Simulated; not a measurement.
Valence configurations of At I. All-electron calculation, scalar-relativistic Kohn-Sham, LDA (Slater exchange, Perdew-Wang correlation), spin-polarised, spherical densities, point nucleus; open shells are filled with parallel spins first (spin-orbit coupling, left out, can overturn this in heavy ions). Program: a radial shooting solver on a logarithmic mesh with Libxc functionals. Energies are relative to [Hg] 6p5; eigenvalues in eV for spin up.

| valence | E (eV) | moment (Bohr magnetons) | e(4f) | e(5d) | e(6p) | e(6s) |
|---|---|---|---|---|---|---|
| [Hg] 6p5 | 0.000 | 1 | -194.84 | -39.784 | -7.068 | -19.867 |
| [Xe] 4f14 5d9 6s2 6p6 | 34.640 | 1 | -201.50 | -44.733 | -7.872 | -21.690 |
| [Xe] 4f14 5d10 6s1 6p6 | 12.945 | 1 | -196.58 | -41.423 | -7.684 | -20.931 |
| [Xe] 4f14 5d9.5 6s2 6p5.5 | 16.923 | 1 | -198.17 | -42.264 | -7.474 | -20.788 |
| [Xe] 4f13.5 5d10 6s2 6p5.5 | 96.528 | 1 | -205.89 | -43.129 | -7.477 | -20.847 |
| [Xe] 4f13 5d10 6s2 6p6 | 197.95 | 1 | -217.08 | -46.517 | -7.879 | -21.812 |

NIST lists [Hg] 6p5 as the ground configuration; this level of theory agrees among the configurations tried. The energies are those of spherical high-spin densities, not of single terms.

Run times: 6 timed runs behind this took 0.34 to 0.37 s of wall time each (median 0.34 s), on one thread (processor not recorded).
